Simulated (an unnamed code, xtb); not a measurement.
Two isomers of C5H9NSe

Structure X: `[H]/N=C1/CC[C@H]([SeH])C1`, a singlet. Structure Y: `N#CCCCC[SeH]`, a singlet. Both are isolated molecules in the gas phase, relaxed with r2SCAN-D4/def2-SVP; the shapes shown needn't be the lowest conformers.

X (Å):

```yaml
atoms:
  - { symbol: C, position_ang: [1.1288, 0.5986, 0.1037] }
  - { symbol: C, position_ang: [-0.0809, 0.0795, 0.8641] }
  - { symbol: C, position_ang: [-0.5836, -1.1065, 0.0315] }
  - { symbol: C, position_ang: [-0.2543, -0.6779, -1.4031] }
  - { symbol: C, position_ang: [1.1379, -0.0530, -1.2783] }
  - { symbol: N, position_ang: [1.9535, 1.4288, 0.5998] }
  - { symbol: Se, position_ang: [-0.2649, -2.1169, -2.7469] }
  - { symbol: H, position_ang: [2.6826, 1.6577, -0.0880] }
  - { symbol: H, position_ang: [0.1732, -0.1605, 1.9074] }
  - { symbol: H, position_ang: [-0.8357, 0.8867, 0.8971] }
  - { symbol: H, position_ang: [-0.0128, -2.0195, 0.2749] }
  - { symbol: H, position_ang: [-1.6512, -1.3333, 0.1753] }
  - { symbol: H, position_ang: [-0.9715, 0.0891, -1.7406] }
  - { symbol: H, position_ang: [-1.6979, -2.4159, -2.5905] }
  - { symbol: H, position_ang: [1.3929, 0.6556, -2.0821] }
  - { symbol: H, position_ang: [1.9113, -0.8461, -1.2786] }
```

Y (Å):

```yaml
atoms:
  - { symbol: C, position_ang: [-2.2059, 1.0829, 1.1486] }
  - { symbol: C, position_ang: [-1.2493, 0.3146, 1.9403] }
  - { symbol: C, position_ang: [0.0230, -0.0468, 1.1592] }
  - { symbol: C, position_ang: [-0.2508, -0.9081, -0.0687] }
  - { symbol: C, position_ang: [0.9989, -1.2906, -0.8501] }
  - { symbol: N, position_ang: [-2.9475, 1.6899, 0.4896] }
  - { symbol: Se, position_ang: [2.2903, -2.4217, 0.1247] }
  - { symbol: H, position_ang: [-0.9968, 0.9019, 2.8392] }
  - { symbol: H, position_ang: [-1.7552, -0.6007, 2.2951] }
  - { symbol: H, position_ang: [0.5391, 0.8814, 0.8563] }
  - { symbol: H, position_ang: [0.7047, -0.5809, 1.8417] }
  - { symbol: H, position_ang: [-0.9250, -0.3622, -0.7556] }
  - { symbol: H, position_ang: [-0.7957, -1.8224, 0.2314] }
  - { symbol: H, position_ang: [0.7435, -1.8099, -1.7848] }
  - { symbol: H, position_ang: [1.5845, -0.3974, -1.1233] }
  - { symbol: H, position_ang: [1.4089, -3.6008, 0.1535] }
```

Problem. Estimate E(Y) − E(X) at the level CCSD(T)/def2-SVP + ΔMP2/def2-TZVPP.

Solution. Too close to call at this level: CCSD(T)/def2-SVP + ΔMP2/def2-TZVPP gives E(Y) − E(X) = −0.063 eV.

How the difference moves with the method:

```csv
level,geometry,E(Y) − E(X) (eV),departure from the last row (eV),"job, with rough time for the two"
GFN2-xTB,GFN2-xTB,+0.632,+0.694,optimisation
HF/STO-3G,GFN2-xTB,−0.091,−0.029,"single point, 0.54 s"
r2SCAN-D4/def2-SVP//GFN2-xTB,GFN2-xTB,+0.173,+0.236,"single point, 5.1 s"
r2SCAN-D4/def2-SVP,r2SCAN-D4/def2-SVP,+0.177,+0.240,"optimisation, 46 s"
HF/def2-SVP,r2SCAN-D4/def2-SVP,−0.233,−0.171,part of the CCSD(T) run
MP2/def2-SVP,r2SCAN-D4/def2-SVP,−0.173,−0.111,part of the CCSD(T) run
CCSD(T)/def2-SVP,r2SCAN-D4/def2-SVP,−0.123,−0.060,single point
CCSD(T)/def2-SVP + ΔMP2/def2-TZVPP,r2SCAN-D4/def2-SVP,−0.063,,"single point, 2.4 min"
```

As drawn, Y has 1 C≡N, 1 C–H in place of 1 N–H, 1 C=N, 1 C–C. Structure X has a 5-membered ring, Y no ring.

GFN2-xTB, r2SCAN-D4/def2-SVP//GFN2-xTB, r2SCAN-D4/def2-SVP put the two in the other order. The largest departure from CCSD(T)/def2-SVP + ΔMP2/def2-TZVPP is that of GFN2-xTB, 0.694 eV. The last row adds to CCSD(T) the change of the MP2 difference between the two basis sets, here +0.060 eV.

With thermal terms from frequencies at re-optimised GFN2-xTB minima (ideal gas, soft modes damped towards free rotors, one conformer each, 298.15 K, 1 atm): on the last row, ΔE + ΔZPE = −0.109, ΔH = −0.076, ΔG = −0.157 eV.

The correlated steps freeze 15 core orbitals; the filled d shell of Se is correlated, in a basis made for valence electrons. Mirror images aren't counted in ΔG. Programs: unnamed code, xtb 6.7.1; the last row on 4 threads of Arm Neoverse V2 on a shared host.
